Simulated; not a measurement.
Reactions of CH4AlNS (`C=[N][AlH][SH]`).

Gas-phase electronic energies from the program, PBE0-D4/def2-TZVP geometries. CCSD(T)/CBS is the MP2 limit (def2-TZVPP, def2-QZVPP) plus CCSD(T) − MP2 in def2-TZVPP, frozen cores. This one scheme is used for every species. DFT in def2-TZVPP. For Br outer-core shells are correlated without core-valence functions, which leaves a few kJ/mol of doubt a bond. Scalar relativity is left out up to krypton. One conformer a species, not always the lowest.

| reaction | MP2/CBS(def2) (kJ/mol) | HF/CBS(def2) (kJ/mol) | CCSD/CBS(def2) (kJ/mol) | ωB97X-V (kJ/mol) | CCSD(T)/CBS(def2) (kJ/mol) |
| --- | --- | --- | --- | --- | --- |
| `C=[N][AlH][SH]` + `NC[SiH3]` → `[SiH3]C[NH][AlH][SH]` + `C=N` | -19 | -7 | -19 | -17 | -21 |
| `C=[N][AlH][SH]` + `NCF` → `FC[NH][AlH][SH]` + `C=N` | -13 | -8 | -14 | -12 | -15 |
| `C=[N][AlH][SH]` + HBr → `[SH][AlH][Br]` + `C=N` | -97 | -97 | -96 | -92 | -96 |
| `C=[N][AlH][SH]` + H₂ → `[AlH2][SH]` + `C=N` | 64 | 39 | 50 | 51 | 54 |

Largest T1 diagnostic: 0.013, for `C=[N][AlH][SH]`.

Wall-clock times of runs on species here: PBE0-D4/def2-TZVP vibrational analysis (8 runs), 0.15 to 87 s each. They ran on 2 threads of various AMD EPYC and Arm Neoverse processors (where recorded). Some shared hosts; development build.
